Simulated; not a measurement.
The seaborgium ion Sg11+, 95 electrons, occupied as [Rn] 5f9.

Method: Dirac Kohn-Sham, PBE, spin-unpolarised, spherical densities, finite nucleus; open shells fill j = l - 1/2 first; Fermi nuclear charge, rms radius 5.97 fm (estimated from 0.836 A^(1/3) + 0.57 fm); computed with a radial shooting solver on a logarithmic mesh with Libxc functionals.

Energy parts (hartree):
total: -40710.4142
kinetic: 54929.4257
electron-nucleus: -109108.1536
Hartree: 14088.8703
exchange-correlation: -620.5565

Orbitals (lengths in bohr, moments of r in powers of bohr):
orbital	occ.	eigenvalue (hartree)	<1/r>	<r>	<r^2>	small-component weight
1s1/2	2	-6075.247	162.6	0.01088	0.0001705	1.79e-01
2s1/2	2	-1208.083	42.71	0.04470	0.002446	4.35e-02
2p1/2	2	-1173.853	42.99	0.03523	0.001613	4.40e-02
2p3/2	4	-880.9643	26.91	0.04757	0.002764	3.45e-02
3s1/2	2	-323.8606	15.19	0.1176	0.01601	1.52e-02
3p1/2	2	-307.4868	15.16	0.1093	0.01410	1.53e-02
3p3/2	4	-237.5695	10.88	0.1313	0.02008	1.25e-02
3d3/2	4	-211.9091	10.78	0.1122	0.01479	1.24e-02
3d5/2	6	-199.1650	10.07	0.1184	0.01633	1.17e-02
4s1/2	2	-94.67916	6.499	0.2527	0.07232	5.83e-03
4p1/2	2	-86.84706	6.406	0.2487	0.07067	5.75e-03
4p3/2	4	-67.35633	4.947	0.2896	0.09532	4.67e-03
4d3/2	4	-55.09653	4.778	0.2818	0.09149	4.44e-03
4d5/2	6	-51.77230	4.525	0.2931	0.09872	4.21e-03
4f5/2	6	-35.64728	4.303	0.2734	0.08648	3.86e-03
4f7/2	8	-34.69192	4.208	0.2787	0.08971	3.77e-03
5s1/2	2	-28.42563	2.992	0.5046	0.2849	2.14e-03
5p1/2	2	-25.03888	2.888	0.5153	0.2984	2.03e-03
5p3/2	4	-19.64354	2.330	0.5956	0.3979	1.62e-03
5d3/2	4	-14.65876	2.132	0.6347	0.4558	1.40e-03
5d5/2	6	-13.85191	2.032	0.6590	0.4911	1.32e-03
5f5/2	6	-8.02489	1.680	0.7697	0.6829	9.42e-04
5f7/2	3	-7.85926	1.645	0.7839	0.7079	9.12e-04
6s1/2	2	-9.74875	1.381	1.009	1.129	6.71e-04
6p1/2	2	-8.51219	1.291	1.067	1.266	6.02e-04
6p3/2	4	-7.21494	1.079	1.226	1.667	4.74e-04

The highest occupied level is 6p3/2 at -196.33 eV. The density falls to 0.001 e/bohr^3 at r = 2.46 bohr. Summed over all electrons, <r^2> = 28.38 bohr^2, which gives a Langevin (diamagnetic) susceptibility term of -22.5 x 10^-6 cm^3/mol.

Timing: the run behind this took 0.2 s (wall time) on one thread (processor not recorded).
